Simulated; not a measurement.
The same substitution along the group F, Cl, Br, I.

Program: an electronic-structure code. Geometries: PBE0-D4/def2-TZVP. ΔE: electronic, gas phase. CCSD(T)/CBS is the MP2 limit (def2-TZVPP, def2-QZVPP) plus CCSD(T) − MP2 in def2-TZVPP, frozen cores. DFT in def2-TZVPP. Elements past krypton have def2 core potentials. For Br, I outer-core shells are correlated without core-valence functions, which leaves a few kJ/mol of doubt a bond. Scalar relativity is left out up to krypton. One conformer a species, not always the lowest.

```
                                       reaction  CCSD(T)/CBS(def2) (eV)
  `CC(C)(C)F` + `NC(O)O` → `CNC(O)O` + `CC(C)F`                    0.58
`CC(C)(C)Cl` + `NC(O)O` → `CNC(O)O` + `CC(C)Cl`                    0.52
`CC(C)(C)Br` + `NC(O)O` → `CNC(O)O` + `CC(C)Br`                    0.52
  `CC(C)(C)I` + `NC(O)O` → `CNC(O)O` + `CC(C)I`                       ?
```

Q: Fill in the missing values. (Estimate.)

A: the program gave: `CC(C)(C)I` + `NC(O)O` → `CNC(O)O` + `CC(C)I`: +0.50 eV.

Largest T1 diagnostic: 0.011, for `NC(O)O`.

Wall-clock times of runs on species here: CCSD(T)/def2-TZVPP single point (10 runs), 6.5 s to 6.8 min each. They ran on 2 to 4 threads of various AMD EPYC, Arm Neoverse and Intel Xeon processors (where recorded), plus one NVIDIA H100 GPU for 2 of the runs. Some shared hosts and GPUs; development build.
